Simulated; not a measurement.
The gradient vanishes at this geometry of SnF2 (point group D∞h).

```xyz
3

Sn     0.0000     0.0000     0.0000
F      0.0000     0.0000     2.0530
F      0.0000     0.0000    -2.0530
```
Charge 0, spin multiplicity 1.

Problem. A frequency calculation with PBE/def2-TZVP with def2 ECPs, restricted follows. What does it show?

Solution. Saddle of order 2, 169i, 169i cm⁻¹. Modes (cm⁻¹): 169i, 169i, 465, 472. The lowest imaginary mode moves mainly F2, F3. Stepping along it and relaxing lowers the energy by 29.5 kcal/mol: the bonds are kept, in a shape that is bent, 97° (that point against this one: F–Sn 1.96 against 2.05 Å; sorted bond angles differing by up to 83°), and the point group is then C2v (minimum).
